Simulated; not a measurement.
Reactions of C$_{8}$H$_{14}$ (`CCC#CCCCC`).

Computed with an electronic-structure code on PBE0-D4/def2-TZVP structures; ΔE is electronic, products minus reactants. CBS: MP2 limit from def2 TZ/QZ plus the TZ coupled-cluster correction, frozen cores. This one scheme is used for every species, atoms too. For atomizations the MP2-based limit and the directly extrapolated one differ by several kJ/mol either way, and by 10 to 25 for some Ge, Se and Sn compounds, so smaller differences from it don't rank the levels. Functionals use def2-TZVPP. B3LYP here is the variant with VWN-RPA as its local correlation; programs differ in this. No spin–orbit coupling; open shells (•) take unrestricted orbitals. Spin–orbit coupling would lower the free atoms: a little for C. Elements past krypton have def2 core potentials. For Ga, Sn, Zr outer-core shells are correlated without core-valence functions, so the limit isn't a true one: a few kJ/mol of doubt a bond, and 10 to 20 or more in all where bonds break to atoms. Scalar relativity is left out up to krypton. Each species was taken in one conformer, which may not be the lowest.

| reaction | B3LYP-D4 (eV) | ωB97X-V (eV) | CCSD(T)/CBS(def2) (eV) |
| --- | --- | --- | --- |
| `CCC#CCCCC` + H₂ → `CC#CCCCC` + CH₄ | -0.75 | -0.72 | -0.71 |
| `CCC#CCCCC` + CH₄ → `CC#CCCCC` + `CC` | 0.07 | 0.07 | 0.09 |
| `CCC#CCCCC` → 8 C• + 14 H• | 94.68 | 94.59 | 94.48 |
| `CCC#CCCCC` → `CC#CCCCCC` | 0.00 | 0.00 | 0.00 |
| `CCC#CCCCC` + `C[NH][Zr]([OH])([OH])[OH]` → `CC[N](C)[Zr]([OH])([OH])[OH]` + `CCC#CCC` | 0.16 | 0.20 | 0.20 |
| `CCC#CCCCC` + `OC(O)O` → `COC(O)O` + `CCC#CCCC` | 0.38 | 0.39 | 0.45 |
| `CCC#CCCCC` + `[GaH2][SnH3]` → `[CH3][SnH2][GaH2]` + `CC#CCCCC` | -0.25 | -0.21 | -0.29 |
| `CCC#CCCCC` + `CCO` → `CCCOCC` + `CC#CCC` | 0.26 | 0.27 | 0.34 |

Largest T1 diagnostic: 0.016, for `C[NH][Zr]([OH])([OH])[OH]`.

Wall-clock times of runs on species here (2 to 22 atoms): PBE0-D4/def2-TZVPP single point (17 runs), 0.05 to 6.5 s each on 2 to 8 threads, plus one NVIDIA H100 GPU for 7 of the runs; PBE0-D4/def2-TZVP vibrational analysis (11 runs), 0.15 s to 4.2 min each on 2 to 8 threads, plus one NVIDIA H100 GPU for one of the runs. They ran on various AMD EPYC, Arm Neoverse and Intel Xeon processors (where recorded). Some hosts and some GPUs were shared with other jobs. The program was a development build.
